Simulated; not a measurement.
Results at the PBE0-D4/def2-TZVP geometry: HOMO–LUMO gap (B3LYP/def2-TZVPP) 6.63 eV; HOMO–LUMO gap (PBE/def2-TZVPP) 4.51 eV; size of the dipole moment (ωB97M-V/def2-TZVPP) 1.71 D.

Each molecule was computed in one conformer, which needn't be the lowest.

(1) Which molecule gave them?
A. `COC(C)=N`
B. `C=NC(C)O`
C. `NCC1CO1`
D. `N[CH2][GeH]([OH])[F]`

Results:

(1) B. The others give `COC(C)=N`: 8.03, 5.96, 1.32; `N[CH2][GeH]([OH])[F]`: 7.10, 5.31, 2.56; `NCC1CO1`: 7.36, 5.61, 2.11.

B3LYP here is the variant with VWN-RPA as its local correlation; programs differ in this.

Wall times of runs on species here: PBE0-D4/def2-TZVP relaxation (4 runs), 8.5 to 45 s each. They ran on 4 threads of various AMD EPYC, Arm Neoverse and Intel Xeon processors. Shared hosts; development build.
